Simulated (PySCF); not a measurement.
Gas-phase reaction: SiI₄ + C₄H₈ (isobutene) ⇌ 2 HI + C₄H₆ (cyclic) + SiI₂

Computed with PySCF and rigid-rotor harmonic-oscillator thermochemistry at 1 bar. † marks an energy on the PBE0/def2-TZVP geometry and frequencies; other levels use their own. CCSD(T) freezes the core. All species are closed-shell singlets. I: scalar-relativistic def2 core potential, no spin-orbit coupling. CCSD(T) isn't extrapolated to the basis-set limit.

| level | ΔH°(298 K), kJ |
|---|---|
| CCSD(T)/def2-SVP† | (withheld) |
| PBE/def2-SVP | (withheld) |
| PBE/def2-TZVP† | 410 |
| PBE0/def2-QZVP† | (withheld) |
| PBE0/def2-TZVP | 434 |
| r2SCAN/def2-TZVP† | 454 |
| ωB97M-V/def2-TZVP† | (withheld) |
| ωB97X-V/def2-TZVP† | 456 |

**Question.** Some entries are withheld; supply them.

**Answer.** 
- CCSD(T)/def2-SVP†, ΔH°(298 K), kJ: 397
- PBE/def2-SVP, ΔH°(298 K), kJ: 394
- PBE0/def2-QZVP†, ΔH°(298 K), kJ: 432
- ωB97M-V/def2-TZVP†, ΔH°(298 K), kJ: 438
